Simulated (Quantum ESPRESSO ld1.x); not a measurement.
Results of a calculation; reference values are marked as such.
All-electron atom: Fr XLIV in [Kr] 4d8. Code: ld1.x of Quantum ESPRESSO 7.5. Model: non-relativistic Kohn-Sham, LDA (Slater exchange, VWN5 correlation), spin-unpolarised, spherical densities, point nucleus; relativity is left out, which matters for an element this heavy.

Normalised radial functions P(r) = r R(r), r in bohr:

```
   r/bohr * 3p (the largest magnitude, 2.69, reaches the edge; | marks zero)
0.0008268                             *
0.0009323                             *
 0.001051                             *
 0.001185                             *
 0.001336                             *
 0.001507                             *
 0.001699                             *
 0.001915                             *
 0.002159                             *
 0.002435                             *
 0.002745                             *
 0.003095                             |*
  0.00349                             |*
 0.003966                             |*
 0.004472                             |*
 0.005042                             |*
 0.005685                             | *
  0.00641                             | *
 0.007227                             |  *
 0.008149                             |  *
 0.009188                             |   *
  0.01036                             |    *
  0.01168                             |    *
  0.01317                             |      *
  0.01485                             |       *
  0.01674                             |        *
  0.01888                             |         *
  0.02128                             |           *
    0.024                             |            *
  0.02705                             |             *
   0.0305                             |              *
  0.03439                             |               *
  0.03878                             |               *
  0.04372                             |              *
   0.0493                             |             *
  0.05558                             |          *
  0.06267                             |      *
  0.07066                             |  *
  0.07967                          *  |
  0.08982                    *        |
   0.1013              *              |
   0.1142         *                   |
   0.1287     *                       |
   0.1452  *                          |
   0.1637  *                          |
    0.186    *                        |
   0.2097       *                     |
   0.2365           *                 |
   0.2666                *            |
   0.3006                    *        |
   0.3389                       *     |
   0.3822                          *  |
   0.4309                           * |
   0.4858                            *|
   0.5478                             *
   0.6176                             *
   0.6963                             *
   0.7851                             *
   0.8852                             *
   0.9981                             *
    1.125                             *
```

3p: eigenvalue -5393.8 eV, 1 radial node at r = 0.0752 bohr, <r> = 0.171 bohr, 90 % of the charge inside 0.254 bohr.

Cost: the run behind this took 1.2 s (wall time) on one thread (processor not recorded).
